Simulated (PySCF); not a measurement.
Intended: C$_{2}$H$_{5}$O, doublet, at a GFN2-xTB geometry, CCSD/3-21G (PySCF).

Input for PySCF:
```python
from pyscf import gto, scf, cc

mol = gto.Mole()
mol.atom = '''
    C     1.23502532    0.24455616    0.01838295
    C    -0.02845231   -0.48036327    0.20825019
    O    -1.17010918    0.18511102   -0.27092783
    H     1.25698436    1.18291950   -0.49910586
    H     2.15143949   -0.18706696    0.36554836
    H    -0.01490920   -1.44991849   -0.31657984
    H    -0.16026187   -0.72702926    1.28348887
    H    -1.11181731    1.11504965   -0.02572778
'''
mol.basis = '3-21g'
mol.spin = 1
mol.verbose = 4
mol.build()

mf = scf.UHF(mol)
mf.kernel()

mycc = cc.CCSD(mf)
mycc.max_cycle = 3
mycc.kernel()
print('E(CCSD) = %.10f' % mycc.e_tot)
```

It wrote (shortened):

```
diis_start_cycle = 1
diis_space = 8
diis_damp = 0
SCF conv_tol = 1e-09
SCF conv_tol_grad = None
SCF max_cycles = 50
direct_scf = True
direct_scf_tol = 1e-13
number electrons alpha = 13  beta = 12
Set gradient conv threshold to 3.16228e-05
init E= -152.801243103565

cycle= 1 E= -152.516216970907  delta_E= 0.285  |g|= 0.354  |ddm|= 1.74
cycle= 2 E= -152.572920909344  delta_E= -0.0567  |g|= 0.183  |ddm|= 0.406
cycle= 3 E= -152.585539019638  delta_E= -0.0126  |g|= 0.0362  |ddm|= 0.147
cycle= 4 E= -152.587094824031  delta_E= -0.00156  |g|= 0.0123  |ddm|= 0.0657
cycle= 5 E= -152.587312337511  delta_E= -0.000218  |g|= 0.00617  |ddm|= 0.024
cycle= 6 E= -152.587375691631  delta_E= -6.34e-05  |g|= 0.00229  |ddm|= 0.0162
cycle= 7 E= -152.587386035268  delta_E= -1.03e-05  |g|= 0.000577  |ddm|= 0.00801
cycle= 8 E= -152.587386692981  delta_E= -6.58e-07  |g|= 0.000195  |ddm|= 0.00182
cycle= 9 E= -152.587386755063  delta_E= -6.21e-08  |g|= 9.25e-05  |ddm|= 0.000484
cycle= 10 E= -152.587386769973  delta_E= -1.49e-08  |g|= 4.6e-05  |ddm|= 0.000229
cycle= 11 E= -152.587386775018  delta_E= -5.05e-09  |g|= 1.3e-05  |ddm|= 0.000185
cycle= 12 E= -152.587386775394  delta_E= -3.76e-10  |g|= 4.54e-06  |ddm|= 5.33e-05
Extra cycle  E= -152.587386775416  delta_E= -2.25e-11  |g|= 2.74e-06  |ddm|= 7.72e-06
converged SCF energy = -152.587386775416  <S^2> = 0.76341485  2S+1 = 2.0133702

******** <class 'pyscf.cc.uccsd.UCCSD'> ********
CC2 = 0
CCSD nocc = (np.int64(13), np.int64(12)), nmo = (37, 37)
max_cycle = 3
direct = 0
conv_tol = 1e-07
conv_tol_normt = 1e-06
diis_space = 6
diis_start_cycle = 0
diis_start_energy_diff = 1e+09
Init t2, MP2 energy = -0.281092921387265
Init E_corr(UCCSD) = -0.281092921393212
cycle = 1  E_corr(UCCSD) = -0.298243938493573  dE = -0.0171510171  norm(t1,t2) = 0.0636984
cycle = 2  E_corr(UCCSD) = -0.306828623529044  dE = -0.00858468504  norm(t1,t2) = 0.0227614
cycle = 3  E_corr(UCCSD) = -0.310504288301281  dE = -0.00367566477  norm(t1,t2) = 0.0114609
UCCSD not converged
E(UCCSD) = -152.8978910637177  E_corr = -0.3105042883012814
E(CCSD) = -152.8978910637
```

Diagnose this run.

mycc.max_cycle is too small. The run doesn't converge: `UCCSD not converged`. Mend: leave the default.
```diff
 mycc = cc.CCSD(mf)
-mycc.max_cycle = 3
 mycc.kernel()
```
The mended run converges to -152.89861 Eh.
